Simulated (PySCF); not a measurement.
Cm⁸⁴⁺: ionisation energy

Cm⁸⁴⁺ [Ne] 3s2 → Cm⁸⁵⁺ [Ne] 3s1 [3s1/2^1, M_J = 1/2], as a difference of total energies. Calculation: PySCF 2.14, in an even-tempered Gaussian basis (17 s from 36 bohr⁻², ratio 2.4; 15 p from 47 bohr⁻², ratio 2.4; 4 d from 150 bohr⁻², ratio 2.6; 4 f from 230 bohr⁻², ratio 2.6); the two-component X2C-1e Hamiltonian. Correlated levels: 1s2 frozen; the 50 highest virtual spinors dropped. "Screened" scales the spin-orbit matrix elements by Boettger's factors to mimic the two-electron term; Breit and QED terms are absent.

```
                    method  ionisation energy (eV)
           GHF (spin-free)                 13377.2
          GMP2 (spin-free)                 13380.2
 GHF (screened spin-orbit)                 13373.7
GMP2 (screened spin-orbit)                 13377.8
```

**Question.** How much does correlation contribute at GMP2 (screened spin-orbit)?

**Answer.** 13377.8 − (13373.7) = 4.1 eV, measured against GHF (screened spin-orbit).

Breit and QED terms and the two-electron picture change are absent.

For comparison: 13350 ± 200 eV (theoretical estimate listed by NIST; NIST Atomic Spectra Database, ionization energies).
